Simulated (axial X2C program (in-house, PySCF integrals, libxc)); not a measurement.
# How the levels of IBhI⁺ (d4 s0 p(π)0 orbitals) move with the bond length

Computed with an axial X2C code built on PySCF integrals: two-component X2C with atomic mean-field Coulomb and Gaunt terms, basis I dyall-v3z, Bh dyall-v3z (cores contracted in-house). Orbitals come from Hartree–Fock averaged over the configuration Bh d4 s0 p(π)0; CI then distributes these electrons over the d, s, p(π) shells of Bh. The speed of light was multiplied by 1.3, so these are model numbers.

At I–Bh–I held linear, both bonds 2.670 Å:

```json
{"Ω": "0", "energy (cm⁻¹)": "0", "g∥": "0.00", "configuration": "100% d4"}
{"Ω": "1", "energy (cm⁻¹)": "1217", "g∥": "4.65", "configuration": "100% d4"}
{"Ω": "0", "energy (cm⁻¹)": "1727", "g∥": "0.00", "configuration": "100% d4"}
{"Ω": "1", "energy (cm⁻¹)": "2285", "g∥": "3.23", "configuration": "100% d4"}
{"Ω": "2", "energy (cm⁻¹)": "3382", "g∥": "5.95", "configuration": "100% d4"}
{"Ω": "3", "energy (cm⁻¹)": "4188", "g∥": "9.58", "configuration": "100% d4"}
{"Ω": "2", "energy (cm⁻¹)": "7123", "g∥": "6.85", "configuration": "100% d4"}
{"Ω": "0", "energy (cm⁻¹)": "8065", "g∥": "0.00", "configuration": "100% d4"}
{"Ω": "1", "energy (cm⁻¹)": "8139", "g∥": "3.63", "configuration": "100% d4"}
{"Ω": "0", "energy (cm⁻¹)": "10177", "g∥": "0.00", "configuration": "100% d4"}
{"Ω": "3", "energy (cm⁻¹)": "10984", "g∥": "6.89", "configuration": "100% d4"}
{"Ω": "1", "energy (cm⁻¹)": "11888", "g∥": "2.26", "configuration": "100% d4"}
{"Ω": "2", "energy (cm⁻¹)": "12177", "g∥": "5.46", "configuration": "100% d4"}
{"Ω": "0", "energy (cm⁻¹)": "12423", "g∥": "0.00", "configuration": "100% d4"}
```

g∥ is the magnitude of 2⟨Lz + ge Sz⟩ for the +Ω component. The lowest 14 levels at most are listed.

At I–Bh–I held linear, both bonds 2.483 Å:

```tsv
Ω	energy (cm⁻¹)	g∥	configuration
0	0	0.00	100% d4
1	1048	4.90	100% d4
0	1332	0.00	100% d4
1	1877	2.99	100% d4
2	3024	5.93	100% d4
3	3727	9.59	100% d4
2	8483	6.07	100% d4
0	8907	0.00	100% d4
1	9896	2.56	100% d4
3	10784	7.32	100% d4
0	11169	0.00	100% d4
0	12278	0.00	100% d4
1	12511	3.31	100% d4
2	12637	3.37	100% d4
```

The lowest level lies 4869 cm⁻¹ above the lowest at the first distance.

How does the gap from the lowest to the fifth level change between the two distances?

From 3382 to 3024 cm⁻¹, a factor of 0.89.

Dynamic correlation is missing, so gaps between terms are too wide and other configurations may lie lower; the lowest level listed is that of this model, not necessarily the ground state. For d shells the ligand-field splittings (σ, π, δ) and their order can be off by a thousand cm⁻¹ or more. At most 4 roots were kept for each Ω > 0 (twice that for Ω = 0) within 3.2 eV of the lowest, so higher up levels can be missing between those listed; levels with Ω > 0 are doubly degenerate and listed once, Ω = 0 levels singly. The open spinors mix strongly with ligand orbitals, which this small active space describes poorly. Some active spinors are only partly of the character that their shell is named for, so the shell names and counts are nominal. States that fill the shells left empty in the average are placed too high. The molecule was held linear; bending was not examined.

Of two timed runs behind this (inputs of 3 atoms), the shorter took 18 s of wall time and the longer 26 s, on one thread of Arm Neoverse V2. The hosts were shared with other jobs, which can slow a run.
